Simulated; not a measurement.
Reactions of C3H7FGe, SMILES `C[CH](C)[Ge][F]`.

Isolated molecules relaxed with PBE0-D4/def2-TZVP; ΔE leaves out vibrations. CBS: MP2 limit from def2 TZ/QZ plus the TZ coupled-cluster correction, frozen cores. This one scheme is used for every species. DFT in def2-TZVPP. B3LYP here is the variant with VWN-RPA as its local correlation; programs differ in this. For Ge outer-core shells are correlated without core-valence functions, which leaves a few kJ/mol of doubt a bond. Scalar relativity is left out up to krypton. Each species was taken in one conformer, which may not be the lowest.

| reaction | CCSD(T)/CBS(def2) (kcal/mol) |
| --- | --- |
| `C[CH](C)[Ge][F]` + `O=COCO` → `COCOC=O` + `C[CH2][Ge][F]` | 13.2 |
| `C[CH](C)[Ge][F]` + `C[SiH2][AlH][OH]` → `C[SiH2][Al]([CH3])[OH]` + `C[CH2][Ge][F]` | -10.9 |
| `C[CH](C)[Ge][F]` + `OB[SiH3]` → `COB[SiH3]` + `C[CH2][Ge][F]` | ? |
| `C[CH](C)[Ge][F]` + `CCCCN` → `CCCCNC(C)C` + `[F][GeH]` | ? |
| `C[CH](C)[Ge][F]` + `CB(N)O` → `COB(C)N` + `C[CH2][Ge][F]` | 13.4 |
| `C[CH](C)[Ge][F]` + H₂O → `[OH][Ge][F]` + propane | -30.2 |
| `C[CH](C)[Ge][F]` + `[SiH3]S` → `CC(C)S[SiH3]` + `[F][GeH]` | 9.7 |

**Question.** Fill in the missing values. (Best estimate.)

**Answer.** Computed: `C[CH](C)[Ge][F]` + `OB[SiH3]` → `COB[SiH3]` + `C[CH2][Ge][F]`: +11.1 kcal/mol; `C[CH](C)[Ge][F]` + `CCCCN` → `CCCCNC(C)C` + `[F][GeH]`: +14.0 kcal/mol.

Largest T1 diagnostic: 0.015, for `O=COCO`.

Wall times of runs on species here (3 to 25 atoms): PBE0-D4/def2-TZVPP single point (18 runs), 0.2 to 12 s each on 2 to 4 threads, plus one NVIDIA H100 GPU for 2 of the runs; PBE0-D4/def2-TZVP vibrational analysis (14 runs), 0.8 s to 4.7 min each on 2 to 4 threads. They ran on various AMD EPYC, Arm Neoverse and Intel Xeon processors (where recorded). Some hosts and some GPUs were shared, so the times are rough. The program was a development build.
